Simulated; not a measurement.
Values are calculated unless marked as measured or tabulated.
Species: Mn+. Configuration: [Ar] 3d5 4s1. Level of theory: Dirac Kohn-Sham, BLYP, spin-unpolarised, spherical densities, finite nucleus; open shells are shared between the two j in proportion to 2j + 1; Fermi nuclear charge, rms radius 3.7057 fm (a radial shooting solver on a logarithmic mesh with Libxc functionals).

Spin-orbit splittings of the eigenvalues, e(l+1/2) - e(l-1/2), with zeta = 2 splitting/(2l+1) and mean radii in bohr:

shell	occ.	splitting (eV)	zeta (eV)	<r> j=l-1/2	<r> j=l+1/2
2p	6	10.44	6.962	0.2451	0.2480
3p	6	1.275	0.8503	0.8984	0.9076
3d	5	0.1205	0.04820	1.187	1.192

Timing: the calculation behind this needed 0.13 s on one thread (processor not recorded).
